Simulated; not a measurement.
Reactions of `C=C(CC)CC`.

Program: an electronic-structure code. Geometries: PBE0-D4/def2-TZVP. ΔE: electronic, gas phase. CCSD(T)/CBS adds triple-zeta CCSD(T) − MP2 to the extrapolated MP2 energy (def2 sets, frozen cores). This one scheme is used for every species. DFT in def2-TZVPP. B3LYP here is the variant with VWN-RPA as its local correlation; programs differ in this. Triplets are unrestricted, without spin–orbit coupling. Elements past krypton have def2 core potentials. For Ga, Sn outer-core shells are correlated without core-valence functions, which leaves a few kJ/mol of doubt a bond. Scalar relativity is left out up to krypton. One conformer a species, not always the lowest.

```csv
reaction,PBE-D4 (kcal/mol),HF/CBS(def2) (kcal/mol),B3LYP-D4 (kcal/mol),ωB97X-V (kcal/mol)
`C=C(CC)CC` → `C=CCC(C)C`,2.3,1.9,2.2,1.8
`C=C(CC)CC` + `N[SiH2][SnH3]` → `[CH3][SnH2][SiH2]N` + `C=C(C)CC`,-6.0,-4.7,-5.7,-4.6
`C=C(CC)CC` + `C[O][Ga]([OH])[O]C` → `C[O][Ga]([O]C)[O]C` + `C=C(C)CC`,13.3,11.1,12.4,13.3
`C=C(CC)CC` + H₂ → `C=CCC` + `CC`,-11.3,-19.5,-12.5,-12.0
`C=C(CC)CC` + HCl → `C=C(Cl)CC` + `CC`,1.7,2.7,2.5,3.2
`C=C(CC)CC` + H₂ → `C=C(C)CC` + CH₄,-16.7,-21.9,-17.7,-16.9
`C=C(CC)CC` → `C=C(C)CC` + `[CH2]` (triplet),104.6,67.6,101.5,106.1
`C=C(CC)CC` + `COC(=O)O` → `CCOC(=O)OC` + `C=CCC`,9.9,6.1,8.7,9.0
`C=C(CC)CC` → `C=CC(C)(C)C`,1.0,1.7,0.9,0.1
`C=C(CC)CC` + `[OH][GaH2]` → `CC[O][GaH2]` + `C=CCC`,13.7,10.7,12.8,13.8
```

Question: Give the CCSD(T)/CBS values in the same order. (Estimate.)

Answer: The calculation gave: 1.6, -6.5, 14.9, -11.3, 4.2, -16.5, 103.8, 10.2, -0.7, 15.2 kcal/mol.

Largest T1 diagnostic: 0.015, for `[OH][GaH2]`.

Wall-clock times of runs on species here (2 to 18 atoms): PBE-D4/def2-TZVPP single point (19 runs), 0.1 to 7.5 s each on 2 to 4 threads, plus one NVIDIA H100 GPU for 6 of the runs; PBE0-D4/def2-TZVP vibrational analysis (13 runs), 0.15 s to 3.6 min each on 2 to 4 threads, plus one NVIDIA H100 GPU for one of the runs. They ran on various AMD EPYC and Arm Neoverse processors (where recorded). Some hosts and some GPUs were shared with other jobs. The program was a development build.
